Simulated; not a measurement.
## Two structures, one formula

Two relaxed structures of C₂H₃NSi, closed shell (PBE0-D4/def2-TZVP; forces vanish, vibrations not checked).

A:

```json
{"atom": "N1", "x (Å)": "0.8170", "y (Å)": "-1.0269", "z (Å)": "1.0951"}
{"atom": "C2", "x (Å)": "0.0890", "y (Å)": "-0.1648", "z (Å)": "0.1588"}
{"atom": "Si3", "x (Å)": "-0.5009", "y (Å)": "1.4278", "z (Å)": "-0.1535"}
{"atom": "C4", "x (Å)": "0.6982", "y (Å)": "-1.3849", "z (Å)": "-0.1131"}
{"atom": "H5", "x (Å)": "-1.3170", "y (Å)": "1.5287", "z (Å)": "-1.3819"}
{"atom": "H6", "x (Å)": "-0.9877", "y (Å)": "2.1728", "z (Å)": "1.0263"}
{"atom": "H7", "x (Å)": "0.9809", "y (Å)": "-2.2055", "z (Å)": "-0.7588"}
```

B:

```
atom    x (Å)    y (Å)    z (Å)
  N1  -0.5750   1.0370  -0.0713
  C2   0.1084  -0.0291   0.3413
 Si3   1.0025  -1.0852   1.5493
  C4   0.5833  -1.1852  -0.1901
  H5  -0.8848   1.1316  -1.0245
  H6  -0.7999   1.7798   0.5647
  H7   0.5655  -1.6488  -1.1695
```

Basis: def2-TZVPP; cores frozen in the correlated methods. B3LYP uses VWN-RPA correlation.

Task: Which structure is lower at CCSD(T), and by how much? (An estimate is asked for; the value comes from the calculation.)

Result: By the calculation: B, by 2.236 eV (electronic energy, against the other). By their contacts, A is C₂H₃NSi ([SiH2]=C1C=N1) and B is C₂H₃NSi (NC1=[Si]=C1).

All methods give the same order:

```json
{"method": "PBE-D4", "E(B) − E(A) (eV)": "-2.250"}
{"method": "r2SCAN-D4", "E(B) − E(A) (eV)": "-2.242"}
{"method": "PBE0-D4", "E(B) − E(A) (eV)": "-2.427"}
{"method": "B3LYP-D4", "E(B) − E(A) (eV)": "-2.324"}
{"method": "wB97M-V", "E(B) − E(A) (eV)": "-2.497"}
{"method": "HF", "E(B) − E(A) (eV)": "-2.552"}
{"method": "MP2", "E(B) − E(A) (eV)": "-2.355"}
{"method": "CCSD", "E(B) − E(A) (eV)": "-2.339"}
{"method": "CCSD(T)", "E(B) − E(A) (eV)": "-2.236"}
```

No T1 diagnostic of these runs exceeds 0.019. The restricted Hartree–Fock reference is unstable towards an unrestricted one at one or more of these structures.

For scale, one of the runs: CCSD(T)/def2-TZVPP, 177 basis functions, launched by `dft run in.yaml --threads 2 --pin off --events-out ev --progress --plain --max-ram 4352MiB`. The run took 35 s on 2 CPU threads of an Arm Neoverse V2 (shared host), with 1.6 GiB of host memory at its peak.
